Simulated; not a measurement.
Polarisability of the protactinium ion Pa+, [Rn] 5f2 7s2, at imaginary frequency. Calculated with a radial shooting solver on a logarithmic mesh with Libxc functionals: scalar-relativistic Kohn-Sham, LB94 model potential, spin-polarised, spherical densities, finite nucleus; open shells are filled with parallel spins first (spin-orbit coupling, left out, can overturn this in heavy ions); Fermi nuclear charge, rms radius 5.6995 fm. Response by self-consistent Sternheimer equations with the Hartree and adiabatic LDA kernel, the relativistic mass of each level held fixed and spin-orbit coupling left out.

w (hartree)  alpha1(iw) (bohr^3)
0.00266                    71.33
0.0143                     71.00
0.0360                     69.21
0.0697                     64.04
0.118                      54.10
0.186                      40.88
0.280                      28.25
0.413                      18.76
0.605                      12.38
0.892                      8.048
1.35                       4.952
2.12                       2.759
3.59                       1.329
6.94                      0.4925
17.5                      0.1112

Static values: alpha1 = 71.34 bohr^3 (10.57 angstrom^3; uncoupled 134.9). C6 = 902.2, triple-dipole C9 = 44710 atomic units. One-pole (London) frequency 4 C6 / (3 alpha1^2) = 0.236 hartree, against 0.489 for minus the highest occupied eigenvalue.

The run behind this took 5 s (wall time) on one thread (processor not recorded).
